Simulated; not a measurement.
Excited configurations of Cf2+: one electron is placed in a higher orbital outside [Rn] 5f9. The ground configuration is [Rn] 5f10. All-electron calculation, scalar-relativistic Kohn-Sham, r2SCAN, spin-polarised, spherical densities, finite nucleus; open shells are filled with parallel spins first (spin-orbit coupling, left out, can overturn this in heavy ions); meta-GGA in the generalised Kohn-Sham scheme; Fermi nuclear charge, rms radius 5.84 fm (estimated from 0.836 A^(1/3) + 0.57 fm). Program: a radial shooting solver on a logarithmic mesh with Libxc functionals. Excitation = E - E(ground); binding = E(ion) - E, where the ion is the core of charge +3; n* = 3/sqrt(2 binding) in atomic units, and the quantum defect is n - n*.

6d: excitation (eV) 4.290; binding (eV) 19.006; n* 2.538; eigenvalue (eV) -14.897; <r> (bohr) 2.498
6f: excitation (eV) 15.625; binding (eV) 7.672; n* 3.995; eigenvalue (eV) -6.136; <r> (bohr) 5.910
7s: excitation (eV) 2.832; binding (eV) 20.465; n* 2.446; eigenvalue (eV) -17.698; <r> (bohr) 3.180
7p: excitation (eV) 8.763; binding (eV) 14.534; n* 2.903; eigenvalue (eV) -12.451; <r> (bohr) 4.114
7d: excitation (eV) 14.139; binding (eV) 9.157; n* 3.657; eigenvalue (eV) -7.679; <r> (bohr) 5.934
7f: excitation (eV) 18.254; binding (eV) 5.043; n* 4.928; eigenvalue (eV) -4.209; <r> (bohr) 10.28

The Delta-SCF ionisation energy is 23.297 eV (NIST Atomic Spectra Database: 22.4 eV, semi-empirical). Self-interaction in the functional shifts the binding energies and quantum defects, so they are the method's values and not measured ones. Open shells are spherical and high-spin; term and fine-structure splittings are not resolved. Spin-orbit splitting is averaged out at the scalar-relativistic level.

Timing: 8 timed runs behind this needed 0.41 to 0.71 s of wall time each (median 0.45 s), on one thread (processor not recorded).
